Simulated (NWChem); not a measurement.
Species: BNH₃ClF₂; SMILES of its parts FB(F)Cl.N

```xyz
8

B      0.1881     0.3309    -0.0001
F      0.7197     0.8400     1.1456
F      0.7187     0.8411    -1.1458
Cl     0.0486    -1.5096    -0.0010
N     -1.3818     0.8450     0.0011
H     -1.8545     0.5256    -0.8458
H     -1.4222     1.8662     0.0409
H     -1.8741     0.4599     0.8086
```
Atoms are numbered in this order, from 1.

Program: NWChem. The geometry was optimised at PBE0/def2-SVP. B3LYP is NWChem's, with the RPA form of VWN correlation. Atomic charges in e: unrestrained fits to the electrostatic potential beside Mulliken populations; buried atoms are poorly determined by the fit.

Task: Estimate the computed values for B3LYP/def2-SVP. Quantities: ESP B1; Mulliken B1; ESP F2; Mulliken F2; ESP F3; Mulliken F3; ESP Cl4; Mulliken Cl4; ESP N5; Mulliken N5; relative RMS misfit of the potential (%).

Result: 
```json
{
 "ESP B1": "0.67",
 "Mulliken B1": "0.14",
 "ESP F2": "-0.36",
 "Mulliken F2": "-0.17",
 "ESP F3": "-0.36",
 "Mulliken F3": "-0.17",
 "ESP Cl4": "-0.35",
 "Mulliken Cl4": "-0.27",
 "ESP N5": "-0.38",
 "Mulliken N5": "0.00",
 "relative RMS misfit of the potential (%)": "10"
}
```
